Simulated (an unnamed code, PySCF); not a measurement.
One recipe, two programs

Each step was found twice, by two independent programs: unnamed code (Cholesky-factored integrals) and PySCF 2.14 (density fitting with its default auxiliary sets, JK sets also for MP2 and CCSD(T)), each with its own PBE0-D4/def2-TZVP structures. Gas-phase electronic energies, without zero-point energy, by CCSD(T) at an estimated basis limit (MP2 extrapolated from triple and quadruple zeta, plus CCSD(T) − MP2 in triple zeta); def2-TZVPP and QZVPP, frozen cores, on PBE0-D4/def2-TZVP structures. Extrapolation: Hartree–Fock as exp(−7.88 √X), correlation as X^−2.97. Barriers and step energies count from each program's own start structure, in kJ/mol.

| step | barrier, the unnamed code | barrier, PySCF | step energy, the unnamed code | step energy, PySCF |
| --- | --- | --- | --- | --- |
| BH₃S₂ ([SH][BH][SH]) → BHS ([BH][S]) + H₂S | 188.6 | 186.4 | 119.5 | 117.5 |
| CH₆AlNO ([CH3][Al]([NH2])[OH]) + H₂ → CH₅AlO ([CH3][AlH][OH]) + NH₃ (still joined by a long Al–N bond) | 98.7 | 95.3 | -33.2 | -33.6 |
| BH₂F ([BH2][F]) + H₂Se → BH₃Se ([BH2][SeH]) + HF | 103.4 | 102.1 | 45.4 | 44.7 |
| CH₅AlO ([CH3][AlH][OH]) → AlHO ([O][AlH]) + CH₄ | 280.5 | 280.3 | 215.9 | 216.6 |
| SiNH₅O ([NH2][SiH2][OH]) + H₂ → SiNH₅ ([NH2][SiH3]) + H₂O | 236.3 | 234.5 | 71.3 | 76.5 |

Where do the two programs differ most in the barrier, and how do such differences compare with 1 kcal/mol (0.043 eV)?

For CH₆AlNO ([CH3][Al]([NH2])[OH]) + H₂ → CH₅AlO ([CH3][AlH][OH]) + NH₃ (still joined by a long Al–N bond), by 3.4 kJ/mol. All differences lie under 1 kcal/mol.

The T1 diagnostic stays at or below 0.023. The filled d shells of Se are correlated in sets not built for that, so values that involve them are less sure.

Labels in which every atom is bracketed show which atoms are joined, not bond orders.

Wall-clock times with 6 to 12 atoms in the input, where recorded: CCSD(T)/def2-TZVPP in the unnamed code (15 runs), 18 s to 1.9 min each on 2 to 4 threads. They ran on various Arm Neoverse and Intel Xeon processors (where recorded). Each time covers all that its run computed. Some hosts were shared with other jobs. The unnamed code was a development build.
